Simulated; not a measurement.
The numbers below are computed, except where a source is named.
Ionisation ladder of tin, from Sn I to Sn III. Each ion is in the ground configuration listed by NIST, and IE = E(next ion) - E(this ion). Level of theory: Dirac Kohn-Sham, PBEsol, spin-unpolarised, spherical densities, finite nucleus; open shells are shared between the two j in proportion to 2j + 1; Fermi nuclear charge, rms radius 4.6519 fm (a radial shooting solver on a logarithmic mesh with Libxc functionals).

species,configuration,"IE, Delta-SCF (eV)",-e(HOMO) (eV),HOMO,<r> HOMO (bohr),"IE, NIST (eV)",kind,error (eV)
Sn I,[Kr] 4d10 5s2 5p2,6.912,3.569,5p3/2,3.28,7.344,exp.,-0.432
Sn II,[Kr] 4d10 5s2 5p1,13.991,10.103,5p3/2,2.92,14.633,exp.,-0.642
Sn III,[Kr] 4d10 5s2,31.014,26.154,5s1/2,2.21,30.506,exp.,+0.508

Reference values: NIST Atomic Spectra Database (measured). The ionisation energy per charge of the ion left behind rises most, in proportion, at Sn III ([Kr] 4d10 5s2), from 6.995 to 10.338 eV. Against the entries that are not theoretical the mean signed error is -2.9 % and the largest -5.9 %. Spin polarisation and multiplet splitting are left out, so open shells lie too high by an amount that depends on their filling. Sharing an open shell by 2j + 1 raises it above the true ground level by a part of the spin-orbit splitting, which enters the differences from NIST.

Beside tabulated values, note that spin-unpolarised runs miss the spin-polarisation part of the exchange energy of open shells.

Time and hardware: 4 timed runs behind this needed 0.15 to 5.4 s of wall time each, on one thread (processor not recorded).
